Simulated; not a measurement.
Sr, configuration [Kr] 5s1.75 5p0.25 (fractional occupations, a model configuration).

Calculated with a radial shooting solver on a logarithmic mesh with Libxc functionals: Dirac Kohn-Sham, PBE, spin-unpolarised, spherical densities, point nucleus; open shells fill j = l - 1/2 first.

Energy parts (hartree):
part                       energy
total                 -3179.77727
kinetic                3275.48434
electron-nucleus      -7672.84040
Hartree                1322.64385
exchange-correlation   -105.06506

Orbitals (lengths in bohr, moments of r in powers of bohr; r(max) is where P^2 peaks):
orbital  occ.  eigenvalue (hartree)      <r>   r(max)       <r^4>
1s1/2       2             -585.4649  0.03916  0.02553  0.00001103
2s1/2       2             -79.27335   0.1722   0.1452    0.002120
2p1/2       2             -72.14229   0.1475   0.1137    0.001435
2p3/2       4             -69.62833   0.1517   0.1171    0.001574
3s1/2       2             -12.27233   0.4919   0.4360      0.1213
3p1/2       2              -9.68297   0.4913   0.4249      0.1325
3p3/2       4              -9.29758   0.5018   0.4338      0.1438
3d3/2       4              -4.75434   0.4962   0.3751      0.1843
3d5/2       6              -4.68708   0.4998   0.3778      0.1896
4s1/2       2              -1.51454    1.357    1.192       6.790
4p1/2       2              -0.87928    1.544    1.309       12.48
4p3/2       4              -0.83661    1.578    1.336       13.65
5s1/2    1.75              -0.13576    4.311    3.686       715.2
5p1/2    0.25              -0.05397    5.802    4.776        2542
5p3/2       0              -0.05163    5.915    4.863        2744

The highest occupied level is 5p1/2 at -1.468 eV. Summed over all electrons, <r^2> = 73.51 bohr^2, which gives a Langevin (diamagnetic) susceptibility term of -58.2 x 10^-6 cm^3/mol.

The run behind this took 0.17 s on one thread (processor not recorded).
